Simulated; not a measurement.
Task: The table gives one normalised radial function P(r) = r R(r) (large component) of Ra4+ in [Hg] 6p4 (r in bohr). Method: Dirac Kohn-Sham, XLYP, spin-unpolarised, spherical densities, finite nucleus; open shells fill j = l - 1/2 first; Fermi nuclear charge, rms radius 5.7211 fm; computed with a radial shooting solver on a logarithmic mesh with Libxc functionals.

r,P
0.001187,0.0033
0.001858,0.0076
0.002885,0.0166
0.004515,0.0361
0.007011,0.0741
0.01097,0.1438
0.01704,0.2471
0.02645,0.3505
0.04141,0.3323
0.06429,0.0270
0.1006,-0.4425
0.1562,-0.3265
0.2446,0.5527
0.3797,0.4644
0.5896,-0.9009
0.9228,-1.1946
1.433,-0.4132
2.243,-0.0383
3.482,-0.0007
5.45,0.0000

Which n and l does it have? It may be an empty orbital.

Result: n = 5, l = 1: the number of nodes gives n - l - 1 = 3, the rise at small r points to l (this Dirac orbital starts outside the nucleus as r^gamma with gamma = sqrt((l + 1)^2 - (Z/c)^2) = 1.89; the j = 3/2 orbital of l + 1 starts with the same power, but with a smaller coefficient, and then steepens), and the extent must fit the shell. The curve is that of 5p3/2; the two j differ most near the nucleus, where j = l - 1/2 has the larger amplitude, and in heavy atoms j = l - 1/2 is also the more compact. 5p3/2: eigenvalue -185.52 eV, 3 radial nodes at r = 0.0660, 0.187, 0.446 bohr, <r> = 0.848 bohr, 90 % of the charge inside 1.21 bohr.

Run time: the run behind this took 0.22 s on one thread (processor not recorded).
